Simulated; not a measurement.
Polarisabilities and homonuclear dispersion coefficients (atomic units). Level of theory: scalar-relativistic Kohn-Sham, LB94 model potential, spin-unpolarised, spherical densities, finite nucleus; Fermi nuclear charge, rms radius of each element as measured or else 0.836 A^(1/3) + 0.57 fm (a radial shooting solver on a logarithmic mesh with Libxc functionals). Response by self-consistent Sternheimer equations with the Hartree and adiabatic LDA kernel, the relativistic mass of each level held fixed and spin-orbit coupling left out. For heavy and open-shell atoms this level of theory can miss by tens of per cent. "Uncoupled" leaves out the induced potential. Quadrupole and octupole values are given only where no p, d or f shell is open.

species      configuration  alpha1 (bohr^3)  alpha1, uncoupled  alpha2 (bohr^5)  alpha3 (bohr^7)     C6    C8  recommended alpha1
Am            [Rn] 5f7 7s2            100.3              194.7                -                -      -     -          131 +/- 25
Ta3+         [Xe] 4f14 5d2            6.581              9.862                -                -  32.65     -                   -
Pd               [Kr] 4d10            20.94              35.01            275.9             2060  149.0  5046       26.14 +/- 0.1
Tm3+             [Xe] 4f12            4.641              9.010                -                -  23.74     -                   -
Mo2+              [Kr] 4d4            9.665              14.02                -                -  51.48     -                   -
Lr       [Rn] 5f14 7s2 7p1            143.0              173.1                -                -   1902     -          320 +/- 20
Pa+           [Rn] 5f2 7s2            71.23              134.9                -                -  900.7     -                   -
N2+           [He] 2s2 2p1            2.521              4.369                -                -  3.497     -                   -
Te+      [Kr] 4d10 5s2 5p3            21.13              34.48                -                -  174.5     -                   -

Recommended values: Schwerdtfeger and Nagle, table of static dipole polarisabilities (2023 update), measured or computed.

Beside tabulated values, note that spin-unpolarised runs miss the spin-polarisation part of the exchange energy of open shells.

Run times: 9 timed runs behind this needed 0.13 to 4 s of wall time each (median 0.7 s), on one thread (processor not recorded).
